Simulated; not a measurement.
`C#C[SiH2][GaH2]` + `CNC` → `C[N](C)[GaH2]` + `C#C[SiH3]` at 600 K and 1 bar (cleavage of the Ga–Si bond).

Computed with an electronic-structure code on PBE0-D4/def2-TZVP structures; ΔE is electronic, products minus reactants. CCSD(T)/CBS adds triple-zeta CCSD(T) − MP2 to the extrapolated MP2 energy (def2 sets, frozen cores). For Ga outer-core shells are correlated without core-valence functions, which leaves a few kJ/mol of doubt a bond. Scalar relativity is left out up to krypton.

```tsv
species	CCSD(T)/CBS energy (Eh)	H − E (kJ/mol)	S (J/(mol·K))
`C#C[SiH2][GaH2]`	-2292.05082	190.2	450.1
`CNC`	-135.00321	284.6	333.5
`C[N](C)[GaH2]`	-2059.55128	310.9	414.6
`C#C[SiH3]`	-367.52081	155.9	329.9
```

H − E and S are ideal-gas, rigid-rotor, harmonic terms from PBE0-D4/def2-TZVP. 1 Eh = 2625.50 kJ/mol, R = 8.31446 J/(mol·K).

By hand: ΔE, ΔH, ΔS and ΔG.

ΔE = (-2059.55128) + (-367.52081) − (-2292.05082) − (-135.00321) = -0.01806 Eh = -47.4 kJ/mol. Δ(H − E) = 310.9 + 155.9 − 190.2 − 284.6 = -8.0, so ΔH = -55.4 kJ/mol. ΔS = 414.6 + 329.9 − 450.1 − 333.5 = -39.1 J/(mol·K). ΔG = -55.4 − 600 × (-39.1)/1000 = -31.9 kJ/mol.

By hand: the equilibrium constant, and the temperature at which ΔG would vanish if ΔH and ΔS stayed fixed.

log₁₀ K = −ΔG/(RT ln 10) = 2.8. ΔG = 0 at ΔH/ΔS = 1417 K.

TΔS isn't small against ΔH here. A doubt of 5 kJ/mol in ΔE shifts log₁₀ K by 0.4 here. Modes under 60 cm⁻¹, often nearly free rotors, make the harmonic entropy too high. These are equilibria of isolated gas molecules and say nothing of rates. Largest T1 diagnostic: 0.015 (customary marks: 0.02 for closed shells, 0.045 for open ones).

Wall times of runs on species here (7 to 12 atoms): PBE0-D4/def2-TZVP relaxation (4 runs), 4.9 to 76 s each; PBE0-D4/def2-TZVP vibrational analysis (4 runs), 29 s to 3.6 min each. They ran on 2 to 4 threads of Arm Neoverse V1 (where recorded). Some hosts were shared, and the program was a development build.
